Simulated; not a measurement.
`FC([SiH3])[SiH2][SiH3]` + `NBO` → `NBO[SiH3]` + `FC[SiH2][SiH3]`  (ligand exchange at the Si–C bond)

Computed with an electronic-structure code on PBE0-D4/def2-TZVP structures; ΔE is electronic, products minus reactants. CCSD(T)/CBS adds triple-zeta CCSD(T) − MP2 to the extrapolated MP2 energy (def2 sets, frozen cores). This one scheme is used for every species. DFT in def2-TZVPP. B3LYP here is the variant with VWN-RPA as its local correlation; programs differ in this. Each species was taken in one conformer, which may not be the lowest.

```tsv
level	ΔE (kJ/mol)	difference from CCSD(T)/CBS
PBE-D4	-84.3	16.7
r2SCAN-D4	-98.3	2.7
PBE0-D4	-91.5	9.5
B3LYP-D4	-100.8	0.2
ωB97X-V	-100.0	1.0
ωB97M-V	-98.7	2.3
B2PLYP	-108.2	-7.2
PBE	-89.2	11.8
r2SCAN	-99.6	1.4
PBE0	-96.0	5.0
B3LYP	-108.7	-7.7
HF/def2-TZVPP	-130.3	-29.3
MP2/def2-TZVPP	-104.5	-3.5
SCS-MP2/def2-TZVPP	-109.6	-8.6
CCSD/def2-TZVPP	-106.3	-5.3
CCSD(T)/def2-TZVPP	-102.1	-1.1
HF/def2-QZVPP	-132.0	-31.0
MP2/def2-QZVPP	-104.4	-3.4
SCS-MP2/def2-QZVPP	-109.5	-8.5
HF/CBS(def2)	-132.2	-31.2
MP2/CBS(def2)	-103.4	-2.4
CCSD/CBS(def2)	-105.2	-4.2
CCSD(T)/CBS	-101.0	0
```

Largest T1 diagnostic among the species: 0.013.

In def2-TZVPP, CCSD(T) changes the Hartree–Fock value by +28.2 kJ/mol (the triples alone add +4.2 kJ/mol) and MP2 changes it by +25.9 kJ/mol. From PBE to PBE0 (25 % exact exchange), in def2-TZVPP and without D4, ΔE moves by −6.8 kJ/mol.

CCSD(T)/CBS has its own doubt, a few kJ/mol and more with outer-core shells, so smaller differences from it don't rank the levels.

Wall times of runs on species here (7 to 14 atoms): PBE-D4/def2-TZVPP single point (4 runs), 1.5 to 3.7 s each on 2 to 4 threads, plus one NVIDIA H100 GPU for one of the runs; PBE0-D4/def2-TZVP vibrational analysis (2 runs), 62 to 96 s each on 2 threads. They ran on AMD EPYC 7R13 or Arm Neoverse V2 (where recorded). Some hosts and some GPUs were shared with other jobs. The program was a development build.
